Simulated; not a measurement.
`C#C[SiH](F)F` and `F[SiH](F)[SeH]` differ in one atom or group.

PBE0-D4/def2-TZVP geometries, multiplicity 1. Each molecule was computed in one conformer, which needn't be the lowest.

Scalar relativity is left out up to krypton.

```tsv
property	`C#C[SiH](F)F`
size of the dipole moment (PBE/def2-TZVPP) / D	2.07
HOMO energy (PBE0/def2-TZVPP) / eV	-9.01
HOMO–LUMO gap (B3LYP/def2-TZVPP) / eV	7.73
LUMO energy (B3LYP/def2-TZVPP) / eV	-1.02
HOMO–LUMO gap (PBE/def2-TZVPP) / eV	6.01
size of the dipole moment (B3LYP/def2-TZVPP) / D	2.19
```

Task: Give the same properties after the change, and the shifts. (Estimate.)

Result: the program gave:
```json
{"property": "size of the dipole moment (PBE/def2-TZVPP) / D", "`F[SiH](F)[SeH]`": "0.84", "shift": "-1.23"}
{"property": "HOMO energy (PBE0/def2-TZVPP) / eV", "`F[SiH](F)[SeH]`": "-7.76", "shift": "1.25"}
{"property": "HOMO–LUMO gap (B3LYP/def2-TZVPP) / eV", "`F[SiH](F)[SeH]`": "6.84", "shift": "-0.89"}
{"property": "LUMO energy (B3LYP/def2-TZVPP) / eV", "`F[SiH](F)[SeH]`": "-0.66", "shift": "0.36"}
{"property": "HOMO–LUMO gap (PBE/def2-TZVPP) / eV", "`F[SiH](F)[SeH]`": "5.27", "shift": "-0.74"}
{"property": "size of the dipole moment (B3LYP/def2-TZVPP) / D", "`F[SiH](F)[SeH]`": "0.93", "shift": "-1.26"}
```

With PBE0 the HOMO rises by 1.25 eV and the LUMO rises by 0.41 eV, so the gap narrows by about 0.84 eV. PBE moves the HOMO by 1.20 eV and ωB97M-V by 1.35 eV. The zero-point energy changes by -29.2 kJ/mol with -3 modes. Dipoles are sizes alone; their direction can turn.

B3LYP here is the variant with VWN-RPA as its local correlation; programs differ in this.

Spin–orbit coupling is left out; it splits and shifts lone-pair levels of the heavy atoms by tenths of an eV.

Positive LUMOs are unbound, so they and the gaps depend on the basis.

Wall-clock times of runs on species here (6 to 7 atoms): PBE0-D4/def2-TZVPP single point (2 runs), 2.7 to 3.7 s each; B97M-V/def2-TZVPP single point (2 runs), 8.5 to 10 s each; wB97M-V/def2-TZVPP single point (2 runs), 11 to 14 s each; PBE0-D4/def2-TZVP relaxation (2 runs), 23 to 32 s each; PBE0-D4/def2-TZVP vibrational analysis (2 runs), 67 s to 1.8 min each. They ran on 2 threads (processor not recorded). The program was a development build.
